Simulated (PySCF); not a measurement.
**A survey of 33S NMR shifts**

Computational details: coordinates at the GFN2-xTB level, shieldings: GIAO PBE0/pcSseg-1, in PySCF 2.14.0 with density-fitted response routines (gas phase, equivalent nuclei averaged, single conformer, non-relativistic).

Shieldings were converted by a linear fit to measured shifts: 33S: δ = 158.28 − 0.937σ (rms 33.3 ppm, 20 shifts vs sulfate, solution or neat liquid). A few per cent of atoms miss by over 2 rms, more outside the fitted compound classes.

(1) Give the 33S shifts of `C=CC[Si@H](S)N([SiH3])[SiH3]`.

(2) Match the shifts 523, -28, -385, -447, -503 ppm to `C=C(S[SiH3])[Si@H](C)[SiH2]N`, `CCCS[SiH2]C1=CC[C@@H]1F`, `C=CC[C@](C)([SiH3])C(=S)CF`, `CC#CC[C@H](F)[SiH2]SCC`, `Fc1scpc1C(F)(F)F`.

## Answers

(1) 
```tsv
compound	environment	δ (ppm)
C=CC[Si@H](S)N([SiH3])[SiH3]	sulfur bonded to Si, H	-509
```

(2) 523: C=CC[C@](C)([SiH3])C(=S)CF (thione sulfur); -28: Fc1scpc1C(F)(F)F (aromatic ring sulfur); -385: C=C(S[SiH3])[Si@H](C)[SiH2]N (sulfur bonded to C, Si); -447: CC#CC[C@H](F)[SiH2]SCC (sulfur bonded to C, Si); -503: CCCS[SiH2]C1=CC[C@@H]1F (sulfur bonded to C, Si).

Timing: 6 timed runs behind this (PBE0/pcSseg-1 NMR shielding; inputs of 11 to 23 atoms) took 27 to 94 s of wall time each (median 65 s), on one thread of various Arm Neoverse and Intel Xeon processors (where recorded). Some hosts were shared, so the times are rough.
